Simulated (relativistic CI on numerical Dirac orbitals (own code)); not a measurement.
## Sensitivity of the levels of Fl51+ to α and to the nuclear radius

Computed by Dirac-Coulomb-Breit CI, separate exchange-only KLI orbitals for each configuration, derivatives by finite differences, unscaled Slater integrals, QED left out (own radial code, finite nucleus).

Configuration list (outside the closed core [Kr] 4d10 4f14): 5s2 5p, 5s2 5d, 5s 5p2, 5p3, 5s2 5f, 5s 5p 5d, 5s 5p 5f, 5p 5d2. Levels of other configurations are missing.

With x = (α/α₀)² − 1 an excitation energy changes as ω = ω₀ + qx; K = 2q/ω₀ is the relative enhancement. Terms are leading LS components, so labels can repeat. The field-shift factor is F = δν/δ⟨r²⟩ for the transition from the lowest level.

Lowest level 5s2 5p 2P°_1/2.

```
           Level  ω₀ (cm⁻¹)   q (cm⁻¹)  F (GHz/fm²)
   5s 5p2 4P_1/2     970824     214500       -32800
  5s2 5p 2P°_3/2    2503040  4.528e+06       -10600
   5s 5p2 4P_3/2    3357958  4.728e+06       -43100
   5s 5p2 2D_5/2    3430613  4.734e+06       -43000
   5s 5p2 2D_3/2    3518158  4.693e+06       -42100
   5s 5p2 2P_1/2    3526425  4.685e+06       -42700
   5s2 5d 2D_3/2    3998914  4.606e+06       -10700
   5s2 5d 2D_5/2    4409744  5.074e+06       -10200
     5p3 2P°_3/2    4478485  4.945e+06       -74500
5s 5p 5d 4F°_3/2    4791698  4.839e+06       -43100
5s 5p 5d 4F°_5/2    4861743  4.853e+06       -42900
5s 5p 5d 4D°_1/2    4951806  4.815e+06       -42800
5s 5p 5d 2P°_3/2    4962892  4.804e+06       -43100
```

At this charge energies of transitions that change n are usually good to better than 1 %, and those within a shell (Δn = 0) to a few per cent.

(1) Which transition from the lowest level has the largest |K|?

Results:

(1) 5s2 5p 2P°_3/2 at 2503040 cm⁻¹, K = 3.62.
